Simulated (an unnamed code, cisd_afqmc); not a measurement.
Species: AlCl, charge 0, singlet. AlCl (SMILES [Cl][Al]).
B3LYP-D3(BJ)/def2-TZVP minimum from the unnamed code:
```xyz
2

Al     0.0000     0.0000    -1.2241
Cl     0.0000     0.0000     0.9361
```

Atomisation energy term by term, kcal/mol (programs: unnamed code, cisd_afqmc). Open shells are spin-unrestricted; no spin-orbit coupling. Cores are frozen in correlated methods. Rows without X2C or -DK are non-relativistic. The Monte Carlo rows (phaseless AFQMC, CISD trial, step 0.005/hartree) carry one-sigma bars that omit the constraint's bias. Outlying blocks are dropped, and bars are widened where a walk drifts. Over all cases where full CI ran beside it in this data, AFQMC minus full CI had a median of +0.1 mEh and passed +0.4 mEh in a tenth of the cases. CBS(X,Y): correlation extrapolated as X^-3, Hartree-Fock from the larger set (Q,5: extrapolated as (X+1)exp(-9√X)). A bracket is a step between two methods taken in the basis named. '+ core + X2C': CCSD(T) terms for core correlation (cc-pwCVTZ, 1s frozen past Ne) and scalar relativity (cc-pVTZ-DK). For partners of very few electrons the exact lower level stands in for a higher one.

| term | basis | kcal/mol |
|---|---|---|
| Hartree-Fock | CBS(cc-pV(Q+d)Z,cc-pV(5+d)Z) | 92.53 |
| CCSD correlation | CBS(cc-pV(Q+d)Z,cc-pV(5+d)Z) | 26.75 |
| (T) | CBS(cc-pV(Q+d)Z,cc-pV(5+d)Z) | 3.25 |
| CCSDT(Q) - CCSD(T) | cc-pV(5+d)Z | -0.06 |
| CCSDTQ - CCSDT(Q) | cc-pV(D+d)Z | -0.02 |
| core correlation | cc-pwCVTZ | 0.25 |
| scalar relativity | X2C, cc-pVTZ-DK | -0.23 |
| minus zero-point energy | B3LYP-D3(BJ)/def2-TZVP, harmonic | -0.66 |
| sum: D0 |  | 121.8 |

The step beyond CCSD(T) by other levels: CCSDTQ in cc-pV(D+d)Z 0.15; AFQMC/CISD in cc-pV(D+d)Z 0.55 ± 0.15; CCSDT(Q) in cc-pV(D+d)Z 0.17; CCSDT(Q) in cc-pV(T+d)Z -0.02; CCSDT(Q) in cc-pV(Q+d)Z -0.06 kcal/mol.
